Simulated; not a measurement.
Reactions of `CN(C)[SiH3]`.

Isolated molecules relaxed with PBE0-D4/def2-TZVP; ΔE leaves out vibrations. CBS: MP2 limit from def2 TZ/QZ plus the TZ coupled-cluster correction, frozen cores. This one scheme is used for every species, atoms too. Functionals use def2-TZVPP. Open shells (•) are unrestricted, without spin–orbit coupling. Spin–orbit coupling would lower the free atoms: a little for C, Si. Bonds to Se are less sure, by a few kJ/mol each and by 10 to 20 or more in all where they break to atoms, as the def2 sets lack core-valence functions. Scalar relativity is left out up to krypton. One conformer a species, not always the lowest.

```tsv
reaction	CCSD(T)/CBS(def2) (eV)
`CN(C)[SiH3]` → SiH₄ + `C=NC`	1.58
`CN(C)[SiH3]` + `C#C[SiH](C)Cl` → `C#C[SiH]([SiH3])Cl` + `CN(C)C`	?
`CN(C)[SiH3]` + `O[SiH2][AlH2]` → `[AlH2][SiH2]O[SiH3]` + `CNC`	?
`CN(C)[SiH3]` + `N=C(O)[SiH3]` → `N=C([SiH3])O[SiH3]` + `CNC`	?
`CN(C)[SiH3]` + `CB(C)S` → `CSB(C)C` + `CN[SiH3]`	-0.20
`CN(C)[SiH3]` → `CNC` + `[SiH2]`	2.90
`CN(C)[SiH3]` → `[CH2]` (triplet) + `CN[SiH3]`	4.23
`CN(C)[SiH3]` → 2 C• + 9 H• + N• + Si•	47.33
`CN(C)[SiH3]` + `OB(Cl)Cl` → `[SiH3]OB(Cl)Cl` + `CNC`	-0.47
`CN(C)[SiH3]` + `OC(O)[SeH]` → `COC(O)[SeH]` + `CN[SiH3]`	0.14
```

Task: Fill in the missing values. (An estimate is asked.)

Result: the program gave: `CN(C)[SiH3]` + `C#C[SiH](C)Cl` → `C#C[SiH]([SiH3])Cl` + `CN(C)C`: +1.16 eV; `CN(C)[SiH3]` + `O[SiH2][AlH2]` → `[AlH2][SiH2]O[SiH3]` + `CNC`: -0.62 eV; `CN(C)[SiH3]` + `N=C(O)[SiH3]` → `N=C([SiH3])O[SiH3]` + `CNC`: -0.41 eV.

Largest T1 diagnostic: 0.014, for `N=C(O)[SiH3]`.

Wall times of runs on species here (3 to 14 atoms): PBE0-D4/def2-TZVPP single point (20 runs), 0.25 to 5.5 s each; PBE0-D4/def2-TZVP vibrational analysis (17 runs), 0.9 s to 5.2 min each. They ran on 2 to 4 threads of various AMD EPYC, Arm Neoverse and Intel Xeon processors (where recorded). Some hosts were shared with other jobs. The program was a development build.
